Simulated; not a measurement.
Reaction (ligand exchange at a B–N bond): `B[N]1[CH2][AlH]1` + `O=C[SeH]` → `B[Se]C=O` + `[CH2]1[NH][AlH]1`

Calculated with an electronic-structure code (gas phase, PBE0-D4/def2-TZVP geometries, no zero-point term in ΔE). CBS: MP2 limit from def2 TZ/QZ plus the TZ coupled-cluster correction, frozen cores. Functionals use def2-TZVPP. B3LYP here is the variant with VWN-RPA as its local correlation; programs differ in this. HSE06 is defined as in plane-wave codes. For Se outer-core shells are correlated without core-valence functions, which leaves a few kJ/mol of doubt a bond. Scalar relativity is left out up to krypton. One conformer a species, not always the lowest.

`B[N]1[CH2][AlH]1`:

```xyz
9

B     0.926    0.274    1.264
N    -0.069    0.060    0.319
C     0.110   -0.214   -1.171
Al   -1.646   -0.149   -0.443
H     2.086    0.255    0.944
H     0.607    0.476    2.405
H     0.555    0.616   -1.721
H     0.629   -1.148   -1.387
H    -3.198   -0.170   -0.209
```

`O=C[SeH]`:

```xyz
5

O     1.538   -0.792    0.414
C     0.621   -0.174   -0.023
Se   -1.144   -0.229    0.750
H     0.686    0.488   -0.905
H    -1.701    0.707   -0.236
```

`B[Se]C=O`:

```xyz
7

B     1.084   -0.811   -0.445
Se   -0.439   -1.046    0.663
C    -1.130    0.780    0.487
O    -2.117    1.163    1.017
H     1.812   -1.737   -0.610
H     1.269    0.258   -0.945
H    -0.480    1.393   -0.166
```

`[CH2]1[NH][AlH]1`:

```xyz
7

C     0.187    0.215    0.798
N    -0.314   -0.829   -0.167
Al    0.052    0.581   -1.081
H    -0.547    0.572    1.524
H     1.135   -0.017    1.288
H    -0.588   -1.741    0.154
H     0.075    1.220   -2.516
```

```json
{"level": "LDA (SPW92)", "ΔE (kJ/mol)": "50.7", "difference from CCSD(T)/CBS": "7.4"}
{"level": "revPBE-D4", "ΔE (kJ/mol)": "48.1", "difference from CCSD(T)/CBS": "4.8"}
{"level": "r2SCAN-D4", "ΔE (kJ/mol)": "49.9", "difference from CCSD(T)/CBS": "6.6"}
{"level": "B97M-V", "ΔE (kJ/mol)": "53.2", "difference from CCSD(T)/CBS": "9.9"}
{"level": "PBE0-D4", "ΔE (kJ/mol)": "48.1", "difference from CCSD(T)/CBS": "4.8"}
{"level": "B3LYP-D4", "ΔE (kJ/mol)": "56.0", "difference from CCSD(T)/CBS": "12.7"}
{"level": "r2SCANh-D4", "ΔE (kJ/mol)": "49.7", "difference from CCSD(T)/CBS": "6.4"}
{"level": "r2SCAN0-D4", "ΔE (kJ/mol)": "49.6", "difference from CCSD(T)/CBS": "6.3"}
{"level": "HSE06-D4", "ΔE (kJ/mol)": "48.2", "difference from CCSD(T)/CBS": "4.9"}
{"level": "BHLYP-D4", "ΔE (kJ/mol)": "56.9", "difference from CCSD(T)/CBS": "13.6"}
{"level": "CAM-B3LYP-D4", "ΔE (kJ/mol)": "58.2", "difference from CCSD(T)/CBS": "14.9"}
{"level": "ωB97X-V", "ΔE (kJ/mol)": "51.4", "difference from CCSD(T)/CBS": "8.1"}
{"level": "ωB97M-V", "ΔE (kJ/mol)": "52.6", "difference from CCSD(T)/CBS": "9.3"}
{"level": "B2PLYP", "ΔE (kJ/mol)": "52.1", "difference from CCSD(T)/CBS": "8.8"}
{"level": "PBE", "ΔE (kJ/mol)": "47.6", "difference from CCSD(T)/CBS": "4.3"}
{"level": "revPBE", "ΔE (kJ/mol)": "47.2", "difference from CCSD(T)/CBS": "3.9"}
{"level": "BLYP", "ΔE (kJ/mol)": "56.0", "difference from CCSD(T)/CBS": "12.7"}
{"level": "r2SCAN", "ΔE (kJ/mol)": "49.8", "difference from CCSD(T)/CBS": "6.5"}
{"level": "PBE0", "ΔE (kJ/mol)": "48.0", "difference from CCSD(T)/CBS": "4.7"}
{"level": "B3LYP", "ΔE (kJ/mol)": "55.8", "difference from CCSD(T)/CBS": "12.5"}
{"level": "r2SCANh", "ΔE (kJ/mol)": "49.6", "difference from CCSD(T)/CBS": "6.3"}
{"level": "r2SCAN0", "ΔE (kJ/mol)": "49.5", "difference from CCSD(T)/CBS": "6.2"}
{"level": "HSE06", "ΔE (kJ/mol)": "48.0", "difference from CCSD(T)/CBS": "4.7"}
{"level": "BHLYP", "ΔE (kJ/mol)": "57.1", "difference from CCSD(T)/CBS": "13.8"}
{"level": "CAM-B3LYP", "ΔE (kJ/mol)": "58.0", "difference from CCSD(T)/CBS": "14.7"}
{"level": "LC-ωPBE", "ΔE (kJ/mol)": "50.0", "difference from CCSD(T)/CBS": "6.7"}
{"level": "RPA@PBE/def2-TZVPP", "ΔE (kJ/mol)": "46.5", "difference from CCSD(T)/CBS": "3.2"}
{"level": "HF/def2-SVP", "ΔE (kJ/mol)": "66.3", "difference from CCSD(T)/CBS": "23.0"}
{"level": "MP2/def2-SVP", "ΔE (kJ/mol)": "58.2", "difference from CCSD(T)/CBS": "14.9"}
{"level": "CCSD/def2-SVP", "ΔE (kJ/mol)": "59.1", "difference from CCSD(T)/CBS": "15.8"}
{"level": "CCSD(T)/def2-SVP", "ΔE (kJ/mol)": "57.3", "difference from CCSD(T)/CBS": "14.0"}
{"level": "HF/def2-TZVPP", "ΔE (kJ/mol)": "60.1", "difference from CCSD(T)/CBS": "16.8"}
{"level": "MP2/def2-TZVPP", "ΔE (kJ/mol)": "46.1", "difference from CCSD(T)/CBS": "2.8"}
{"level": "CCSD/def2-TZVPP", "ΔE (kJ/mol)": "49.0", "difference from CCSD(T)/CBS": "5.7"}
{"level": "CCSD(T)/def2-TZVPP", "ΔE (kJ/mol)": "46.7", "difference from CCSD(T)/CBS": "3.4"}
{"level": "HF/def2-QZVPP", "ΔE (kJ/mol)": "60.4", "difference from CCSD(T)/CBS": "17.1"}
{"level": "MP2/def2-QZVPP", "ΔE (kJ/mol)": "44.3", "difference from CCSD(T)/CBS": "1.0"}
{"level": "SCS-MP2/def2-QZVPP", "ΔE (kJ/mol)": "48.1", "difference from CCSD(T)/CBS": "4.8"}
{"level": "HF/CBS(def2)", "ΔE (kJ/mol)": "60.5", "difference from CCSD(T)/CBS": "17.2"}
{"level": "CCSD/CBS(def2)", "ΔE (kJ/mol)": "45.6", "difference from CCSD(T)/CBS": "2.3"}
{"level": "CCSD(T)/CBS", "ΔE (kJ/mol)": "43.3", "difference from CCSD(T)/CBS": "0"}
```

Largest T1 diagnostic among the species: 0.016.

Leaving LDA and LC-ωPBE aside and taking each functional with its dispersion term where it has one, the values, not all of them listed here, spread over 11.3 kJ/mol, from PBE-QIDH to CAM-B3LYP-D4. LDA lies +3.1 kJ/mol from PBE without D4. In def2-TZVPP, CCSD(T) changes the Hartree–Fock value by −13.4 kJ/mol (the triples alone add −2.3 kJ/mol) and MP2 changes it by −14.0 kJ/mol.

CCSD(T)/CBS has its own doubt, a few kJ/mol and more with outer-core shells, so smaller differences from it don't rank the levels.

Wall-clock times of runs on species here (5 to 9 atoms): revPBE-D4/def2-TZVPP single point (4 runs), 1.1 to 2.9 s each; PBE-D4/def2-TZVPP single point (4 runs), 1.4 to 3.5 s each; B3LYP-D4/def2-TZVPP single point (4 runs), 1.9 to 5 s each; r2SCANh-D4/def2-TZVPP single point (4 runs), 2.5 to 7.5 s each; MP2/def2-QZVPP single point (4 runs), 7.5 to 27 s each; PBE0-D4/def2-TZVP vibrational analysis (4 runs), 42 s to 2.1 min each. They ran on 2 threads of various Arm Neoverse processors. The hosts were shared, and the program was a development build.
